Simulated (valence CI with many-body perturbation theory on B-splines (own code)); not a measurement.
**E1 line list for Ac75+**

Method: valence CI with perturbative core correlation (CI+MBPT): four valence electrons over a frozen Dirac-Fock core [Ne], radial functions for each j: 11 s, 11 p, 10 d, 8 f, 5 g, 2 h, with the one-electron correlation potential Σ1 (screened to all orders), the two-electron term Σ2, the three-electron term Σ3, Breit, model QED; selected single and double excitations, second order for the rest, scaled by the run's own slope (own B-spline code, finite nucleus).

No measured spectrum was set against this ion. As an estimate, large intervals hold to a few tenths of a per cent, small ones and those within an open d or f shell to about a per cent. Among the levels kept, up to 590 cm⁻¹ of a level comes from second order outside the variational space, and about a tenth of that is noise between levels of different J, which matters for small intervals.

Lines 101 to 150 of 552 in falling wavelength, among levels below 28687 × 10³ cm⁻¹, chosen from the strongest by gf and those to the six lowest levels. Wavelengths and rates use the calculated energies. Electric multipoles are in the length gauge, E1 and E2 with the static RPA response of the core. Weak lines are less certain than strong ones. Lines between different terms over intervals too small for the method are left out, as are lines whose strength nearly cancels. The highest levels of a list are the least certain.

Levels are named by their leading jj configuration (3d3/2^4 stands for four electrons in 3d with j = 3/2), which in mixed levels can hold well under half, so a name can repeat and another be missing. Letters in brackets count levels of one name in rising energy.

```
λ vac (nm)                           Upper                           Lower   A (s⁻¹)  S (a.u.)
     2.646      (3s 3p1/2 3d5/2^2) J=3 [b]  (3s 3p1/2 3p3/2 3d5/2) J=3 [d]  2.22e+11  1.42e-02
     2.646      (3s 3p1/2 3d5/2^2) J=3 [b]  (3s 3p1/2 3p3/2 3d5/2) J=2 [c]  3.80e+11  2.43e-02
     2.637           (3p1/2^2 3d5/2^2) J=2       (3p1/2^2 3p3/2 3d5/2) J=1  2.33e+11  1.05e-02
     2.635              (3s^2 3d5/2^2) J=2          (3s^2 3p3/2 3d5/2) J=1  4.07e+11  1.84e-02
     2.629      (3s 3p3/2^2 3d5/2) J=1 [a]                (3s 3p3/2^3) J=2  4.39e+11  1.18e-02
     2.628              (3s^2 3d5/2^2) J=4          (3s^2 3p3/2 3d5/2) J=3  1.08e+12  8.68e-02
     2.626           (3p1/2^2 3d5/2^2) J=4       (3p1/2^2 3p3/2 3d5/2) J=3  5.48e+11  4.41e-02
     2.623      (3s 3p3/2^2 3d5/2) J=3 [a]                (3s 3p3/2^3) J=2  2.08e+11  1.30e-02
     2.622       (3p1/2^2 3d3/2 3d5/2) J=4          (3s 3p1/2 3d3/2^2) J=3  1.55e+11  1.24e-02
     2.622       (3p1/2^2 3d3/2 3d5/2) J=3      (3s 3p1/2 3d3/2^2) J=2 [b]  1.49e+11  9.27e-03
     2.618      (3s 3p1/2 3d5/2^2) J=1 [a]      (3s 3p1/2 3p3/2 3d5/2) J=0  2.38e+11  6.32e-03
     2.615      (3s 3p1/2 3d5/2^2) J=2 [b]  (3s 3p1/2 3p3/2 3d5/2) J=3 [d]  1.64e+11  7.22e-03
     2.614      (3s 3p1/2 3d5/2^2) J=2 [b]  (3s 3p1/2 3p3/2 3d5/2) J=2 [c]  1.33e+11  5.87e-03
     2.613  (3s 3p1/2 3d3/2 3d5/2) J=4 [b]  (3s 3p1/2 3p3/2 3d3/2) J=3 [b]  1.61e+11  1.27e-02
     2.611  (3s 3p1/2 3d3/2 3d5/2) J=1 [b]  (3s 3p1/2 3p3/2 3d3/2) J=1 [c]  4.53e+11  1.19e-02
     2.609  (3s 3p1/2 3d3/2 3d5/2) J=2 [e]  (3s 3p1/2 3p3/2 3d3/2) J=1 [d]  3.37e+11  1.48e-02
     2.609      (3s 3p1/2 3d5/2^2) J=2 [b]  (3s 3p1/2 3p3/2 3d5/2) J=1 [c]  1.65e+11  7.25e-03
     2.600      (3s 3p1/2 3d5/2^2) J=1 [a]  (3s 3p1/2 3p3/2 3d5/2) J=1 [c]  3.83e+11  9.97e-03
     2.589          (3s^2 3p3/2 3d5/2) J=2              (3s^2 3p3/2^2) J=2  4.84e+11  2.07e-02
     2.588  (3s 3p1/2 3d3/2 3d5/2) J=3 [d]  (3s 3p1/2 3p3/2 3d3/2) J=2 [d]  4.60e+11  2.75e-02
     2.586      (3s 3p1/2 3d5/2^2) J=4 [a]  (3s 3p1/2 3p3/2 3d5/2) J=3 [a]  7.62e+11  5.85e-02
     2.584          (3s^2 3d3/2 3d5/2) J=3          (3s^2 3p3/2 3d3/2) J=2  6.34e+11  3.78e-02
     2.582  (3s 3p1/2 3d3/2 3d5/2) J=3 [b]  (3s 3p1/2 3p3/2 3d3/2) J=2 [b]  3.29e+11  1.96e-02
     2.579  (3s 3p1/2 3d3/2 3d5/2) J=3 [a]  (3s 3p1/2 3p3/2 3d3/2) J=3 [a]  9.91e+10  5.88e-03
     2.576          (3s 3p1/2^2 3d5/2) J=2          (3s 3p1/2^2 3p3/2) J=1  4.71e+11  1.99e-02
     2.575          (3s 3p1/2 3d5/2^2) J=5  (3s 3p1/2 3p3/2 3d5/2) J=4 [b]  4.87e+11  4.51e-02
     2.573      (3s 3p1/2 3d5/2^2) J=2 [a]  (3s 3p1/2 3p3/2 3d5/2) J=1 [a]  1.96e+11  8.26e-03
     2.572      (3s 3p1/2 3p3/2 3d5/2) J=0      (3s 3p1/2 3p3/2^2) J=1 [b]  8.25e+11  6.93e-03
     2.566          (3s^2 3p1/2 3d5/2) J=2          (3s^2 3p1/2 3p3/2) J=2  1.04e+11  4.34e-03
     2.562  (3s 3p1/2 3d3/2 3d5/2) J=1 [c]  (3s 3p1/2 3p3/2 3d3/2) J=0 [b]  2.71e+11  6.75e-03
     2.561  (3s 3p1/2 3d3/2 3d5/2) J=2 [b]           (3p1/2^2 3p3/2^2) J=2  2.92e+11  1.21e-02
     2.559      (3s 3p3/2^2 3d5/2) J=1 [b]                (3s 3p3/2^3) J=1  9.13e+11  2.27e-02
     2.558              (3s^2 3d5/2^2) J=2          (3s^2 3p3/2 3d5/2) J=3  2.18e+11  9.01e-03
     2.558      (3s 3p1/2 3d5/2^2) J=4 [b]  (3s 3p1/2 3p3/2 3d5/2) J=4 [c]  3.18e+11  2.37e-02
     2.552          (3s^2 3p1/2 3d5/2) J=3          (3s^2 3p1/2 3p3/2) J=2  6.30e+11  3.62e-02
     2.551  (3s 3p1/2 3p3/2 3d5/2) J=2 [a]      (3s 3p1/2 3p3/2^2) J=2 [a]  4.77e+11  1.95e-02
     2.550  (3s 3p1/2 3p3/2 3d5/2) J=3 [b]          (3s 3p1/2 3p3/2^2) J=3  5.14e+11  2.94e-02
     2.547       (3p1/2^2 3d3/2 3d5/2) J=2       (3p1/2^2 3p3/2 3d3/2) J=1  3.21e+11  1.31e-02
     2.539  (3s 3p1/2 3d3/2 3d5/2) J=3 [c]  (3s 3p1/2 3p3/2 3d3/2) J=2 [c]  6.18e+11  3.50e-02
     2.538  (3s 3p1/2 3d3/2 3d5/2) J=1 [c]  (3s 3p1/2 3p3/2 3d3/2) J=1 [d]  2.57e+11  6.22e-03
     2.534      (3s 3p1/2 3d5/2^2) J=1 [b]  (3s 3p1/2 3p3/2 3d5/2) J=2 [d]  5.59e+11  1.35e-02
     2.534  (3s 3p1/2 3d3/2 3d5/2) J=2 [c]  (3s 3p1/2 3p3/2 3d3/2) J=2 [b]  3.83e+11  1.54e-02
     2.530  (3s 3p1/2 3d3/2 3d5/2) J=2 [a]  (3s 3p1/2 3p3/2 3d3/2) J=1 [a]  2.08e+11  8.30e-03
     2.525      (3s 3p1/2 3d5/2^2) J=2 [b]  (3s 3p1/2 3p3/2 3d5/2) J=1 [b]  1.86e+11  7.39e-03
     2.524       (3p1/2^2 3p3/2 3d5/2) J=1           (3p1/2^2 3p3/2^2) J=0  5.27e+11  1.25e-02
     2.524  (3s 3p1/2 3p3/2 3d5/2) J=4 [b]          (3s 3p1/2 3p3/2^2) J=3  4.74e+11  3.39e-02
     2.521          (3s^2 3d3/2 3d5/2) J=3          (3s^2 3p3/2 3d3/2) J=3  1.04e+11  5.76e-03
     2.520      (3s 3p1/2 3d5/2^2) J=3 [b]  (3s 3p1/2 3p3/2 3d5/2) J=3 [c]  2.11e+11  1.17e-02
     2.519  (3s 3p1/2 3p3/2 3d5/2) J=2 [d]      (3s 3p1/2 3p3/2^2) J=1 [b]  8.70e+11  3.43e-02
     2.518          (3s^2 3d3/2 3d5/2) J=2          (3s^2 3p3/2 3d3/2) J=2  3.05e+11  1.20e-02
```

The calculation behind this took 2.2 min (wall time) on one thread of Intel Xeon Platinum 8488C (Sapphire Rapids). The host was shared with other jobs, which can slow a run.
